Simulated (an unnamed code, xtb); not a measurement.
Two isomers of C3H4BrNOSi

We compare I, `[SiH3]c1cnc(Br)o1`, a singlet, with II, `[SiH3]c1ocnc1Br`, a singlet. Both are isolated molecules in the gas phase, relaxed with PBE-D3(BJ)/def2-SVP.

Quicker runs give these differences E(II) − E(I): GFN2-xTB −0.043 eV; HF/STO-3G +0.029 eV (at GFN2-xTB geometries); r2SCAN-D4/def2-SVP −0.061 eV (at GFN2-xTB geometries).

Task: Which of the two would you expect CCSD(T)/def2-SVP + ΔMP2/def2-TZVPP electronic energies to favour?

Result: Structure II; the calculation gives E(II) − E(I) = −0.050 eV.

How the difference moves with the method:

| level | geometry | E(II) − E(I) (eV) | departure from the last row (eV) | job, with rough time for the two |
| --- | --- | --- | --- | --- |
| GFN2-xTB | GFN2-xTB | −0.043 | +0.007 | optimisation |
| HF/STO-3G | GFN2-xTB | +0.029 | +0.079 | single point, 1.4 s |
| r2SCAN-D4/def2-SVP | GFN2-xTB | −0.061 | −0.011 | single point, 4.2 s |
| PBE-D3(BJ)/def2-SVP | PBE-D3(BJ)/def2-SVP | −0.065 | −0.015 | optimisation, 20 s |
| HF/def2-SVP | PBE-D3(BJ)/def2-SVP | −0.039 | +0.011 | part of the CCSD(T) run |
| MP2/def2-SVP | PBE-D3(BJ)/def2-SVP | −0.084 | −0.034 | part of the CCSD(T) run |
| CCSD(T)/def2-SVP | PBE-D3(BJ)/def2-SVP | −0.073 | −0.023 | single point |
| CCSD(T)/def2-SVP + ΔMP2/def2-TZVPP | PBE-D3(BJ)/def2-SVP | −0.050 |  | single point, 53 s |

As drawn, both hold the same kinds of bond in the same numbers.

HF/STO-3G puts the two in the other order. The largest departure from CCSD(T)/def2-SVP + ΔMP2/def2-TZVPP is that of HF/STO-3G, 0.079 eV. The last row adds to CCSD(T) the change of the MP2 difference between the two basis sets, here +0.023 eV.

With thermal terms from frequencies at re-optimised GFN2-xTB minima (ideal gas, soft modes damped towards free rotors, one conformer each, 298.15 K, 1 atm): the zero-point term adds +0.002 eV; ΔH is −0.047 and ΔG −0.051 eV.

The correlated steps freeze 19 core orbitals; the filled d shell of Br is correlated, in a basis made for valence electrons. Run with the unnamed code, xtb 6.7.1; the last row on 2 threads of Intel(R) Xeon(R) 6975P-C (Granite Rapids) on a shared host.
